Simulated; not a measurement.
The numbers below are computed, except where a source is named.
All-electron atom: Pr0.5+ in [Xe] 4f3.5 6s1 (fractional occupations, a model configuration). Code: a radial shooting solver on a logarithmic mesh with Libxc functionals. Model: Dirac Kohn-Sham, LDA (Slater exchange, Perdew-Wang correlation), spin-unpolarised, spherical densities, finite nucleus; open shells are shared between the two j in proportion to 2j + 1; Fermi nuclear charge, rms radius 4.8919 fm.

Radial electron density D(r) = 4 pi r^2 rho(r):

```
   r/bohr * D(r) (the largest magnitude, 98.6, reaches the edge; | marks zero)
 0.001162 | *
 0.001574 |   *
 0.002151 |     *
 0.002915 |        *
 0.003982 |             *
 0.005397 |                    *
 0.007373 |                            *
 0.009993 |                                    *
  0.01365 |                                          *
   0.0185 |                                           *
  0.02528 |                                        *
  0.03426 |                                      *
   0.0468 |                                            *
  0.06394 |                                                      *
  0.08665 |                                                      *
   0.1184 |                                           *
   0.1604 |                                           *
   0.2192 |                                                *
    0.297 |                                *
   0.4058 |                  *
     0.55 |                    *
   0.7514 |                *
    1.018 |       *
    1.391 |    *
    1.885 |  *
    2.576 |*
    3.519 *
    4.769 *
    6.515 *
     8.83 *
    12.06 *
```

D(r) has 4 maxima, at r = 0.0169, 0.0744, 0.209, 0.582 bohr, and minima at 0.0327, 0.138, 0.422 bohr, inside which lie 2.02, 11.19, 29.06 electrons.

The calculation behind this took 0.21 s of wall time on one thread (processor not recorded).
